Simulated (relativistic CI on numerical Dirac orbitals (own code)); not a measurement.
# Es28+: sensitivity of the levels to the model

Base calculation: Dirac-Coulomb-Breit CI, separate exchange-only KLI orbitals for each configuration, QED by a radiative potential, unscaled Slater integrals.

Configurations in the expansion (outside the closed core [Kr] 4d10 4f14): 5s2.5p6.5d3, 5s2.5p6.5d2.5f, 5s2.5p5.5d4, 5s2.5p6.5d2.6s, 5s2.5p6.5d2.5g, 5s.5p6.5d4, 5s2.5p5.5d3.5f, 5s2.5p6.5d2.6p, 5s2.5p6.5d.5f.6s, 5s2.5p5.5d3.5g, 5s.5p6.5d3.5f, 5s2.5p6.5d.6s.6p, 5s2.5p6.5d2.6d, 5s2.5p5.5d3.6s, 5s2.5p6.5d.5f.5g, 5s.5p6.5d3.5g, 5s2.5p6.5d2.6f, 5s2.5p6.5d2.7s, 5s2.5p6.5d.5g.6p, 5s2.5p6.5d2.7p, 5s2.5p6.5d2.6g, 5s2.5p6.5d2.7d, 5s2.5p6.5d.5f2, 5s2.5p6.5f3, 5s2.5p6.5f2.6s, 5s2.5p6.5f2.5g, 5s2.5p5.5d.5f3, 5s2.5p6.5d.6s2, 5s2.5p6.5f.6s2, 5s2.5p6.5g.6s2, 5s2.5p5.5d.5f.6s2, 5s2.5p6.5d.6p2, 5s2.5p6.5f.6p2, 5s2.5p6.6s.6p2, 5s2.5p6.5g.6p2, 5s2.5p5.5d.5f.6p2. Double excitations out of closed p, d and f shells are left out; levels of such configurations are missing from the list, as are those of other unlisted configurations, and high levels can miss mixing partners. These lack a partner that the ground configuration has and come out too high: 5s2.5p6.5d2.6p, 5s2.5p5.5d3.5g, 5s.5p6.5d3.5f, 5s2.5p6.5d2.6d, 5s2.5p5.5d3.6s.

Variants: (1) P86 correlation estimate; (2) one mean potential for all configurations; (3) only the first 3 configurations. Shifts of the energy above 5s2.5p6.5d3 4F_3/2, in cm⁻¹, for the lowest level and the first level of each name with at least 55 % of one term (blank where a level changes its place among those of its configuration and J or its character, or is not in the variant):

```
              Level    Base  Δ(1)  Δ(2)   Δ(3)
 5s2.5p6.5d3 4F_3/2       0     0     0      0
 5s2.5p6.5d3 4F_5/2  124079    -1   -33   +198
 5s2.5p6.5d3 4P_1/2  148402    +3   -38  +1442
 5s2.5p6.5d3 4F_7/2  268745    +1   -72   +739
 5s2.5p6.5d3 2P_1/2  295342    +5   -78  +1252
5s2.5p6.5d3 2H_11/2  299791    +9   -79  +2874
 5s2.5p6.5d3 2F_7/2  318173    +9   -81  +3378
 5s2.5p6.5d3 2D_3/2  362883    +4   -95   +101
```

At this charge energies of transitions that change n are usually good to better than 1 %, and those within a shell (Δn = 0) to a few per cent. Terms inside the open d or f shell come out 10 to 20 % too wide with unscaled integrals.

Ionisation energy from the two ground configurations alone: base 823.906 eV; P86 correlation estimate 825.768 eV. The NIST ASD value (theoretical) is 824 eV.

LS names give the leading component of a level, which can be under half, so a name can repeat, a term be missing and a line seem to break the LS rules.

Time and hardware: 4 timed runs behind this took 0.68 to 25 s of wall time each, on one thread of Arm Neoverse N1. The hosts were shared with other jobs, which can slow a run.
